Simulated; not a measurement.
Reaction (redistribution): `C[Se][Al]([F])[F]` + `[F][Ga]([F])[Cl]` → `C[Se][Ga]([F])[F]` + `[F][Al]([F])[Cl]`

Gas-phase electronic energies from the program, PBE0-D4/def2-TZVP geometries. CCSD(T)/CBS is the MP2 limit (def2-TZVPP, def2-QZVPP) plus CCSD(T) − MP2 in def2-TZVPP, frozen cores. This one scheme is used for every species. DFT in def2-TZVPP. B3LYP here is the variant with VWN-RPA as its local correlation; programs differ in this. For Ga, Se outer-core shells are correlated without core-valence functions, which leaves a few kJ/mol of doubt a bond. Scalar relativity is left out up to krypton. One conformer a species, not always the lowest.

```tsv
species	B3LYP energy (Eh)
`C[Se][Al]([F])[F]`	-2883.95753
`[F][Ga]([F])[Cl]`	-2585.04535
`C[Se][Ga]([F])[F]`	-4566.32687
`[F][Al]([F])[Cl]`	-902.69245
```

Question: Work out ΔE.

Answer: ΔE = (-4566.32687) + (-902.69245) − (-2883.95753) − (-2585.04535) = -0.01644 Eh = -43.2 kJ/mol. CCSD(T)/CBS gives -43.7 kJ/mol.

Largest T1 diagnostic among the species: 0.014.

Leaving LDA and LC-ωPBE aside and taking each functional with its dispersion term where it has one, the values, not all of them listed here, spread over 7.4 kJ/mol, from BLYP-D4 to PBE-QIDH. From BLYP to BHLYP (50 % exact exchange), in def2-TZVPP and without D4, ΔE moves by +3.7 kJ/mol.

Wall times of runs on species here (4 to 8 atoms): BLYP-D4/def2-TZVPP single point (4 runs), 0.75 to 2.8 s each; PBE0-D4/def2-TZVP vibrational analysis (4 runs), 12 s to 3 min each. They ran on 2 to 4 threads of AMD EPYC 7R13 or Arm Neoverse V1. The hosts were shared with other jobs. The program was a development build.
